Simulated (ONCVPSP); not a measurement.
Cutoff test, Ga, ONCV

- Element: Ga (Z = 31)
- Generator: ONCVPSP 4.0.1
- Type: optimised norm-conserving Vanderbilt (ONCV)
- Functional: PBE
- Relativity: scalar-relativistic
- Frozen core: [Ne]
- Valence charge: 21
- Reference configuration: 3s2 3p6 3d10 4s2 4p1
- Partial waves: 3s+4s: rc 1.20 bohr, ncon 4, nbas 8, qcut 9.6 1/bohr, 2 projectors; 3p+4p: rc 1.40 bohr, ncon 4, nbas 9, qcut 11.8 1/bohr, 2 projectors; 3d: rc 1.10 bohr, ncon 3, nbas 7, qcut 16.8 1/bohr, 2 projectors, debl 3.5 Ha
- Local potential: polynomial inside 1.05 bohr (lpopt 5, dvloc0 1 Ha)
- Core correction: polynomial model core, fcfact 0.15

Task: For each optimised wave give the share of its norm inside rc, the residual kinetic energy above qcut (Ha) and the cutoffs (Ha) for errors of 10, 1, 0.1 and 0.01 mHa per electron.

Result:

| wave | norm inside rc | residual KE | 10 mHa | 1 mHa | 0.1 mHa | 0.01 mHa |
| --- | --- | --- | --- | --- | --- | --- |
| 3s | 0.972 | 5.4e-06 | 15.0 | 20.4 | 36.5 | 43.8 |
| 4s | 0.064 | 1.3e-05 | 11.6 | 23.1 | 37.8 | 48.2 |
| 3p | 0.981 | 2.5e-08 | 37.0 | 45.3 | 52.5 | 58.4 |
| 4p | 0.038 | 7.7e-09 | 24.8 | 36.0 | 45.3 | 53.3 |
| 3d | 0.796 | 3.4e-08 | 82.1 | 97.7 | 110.4 | 120.8 |
| d projector 2 | 0.061 | 4.3e-08 | 75.0 | 93.9 | 108.5 | 120.4 |

The occupied waves need 98 Ha and 110 Ha for 1 and 0.1 mHa. 1 of 4 tests not solved or not reliable.

Timing: the ONCVPSP run behind this took 5.4 s of wall time on one thread (processor not recorded).
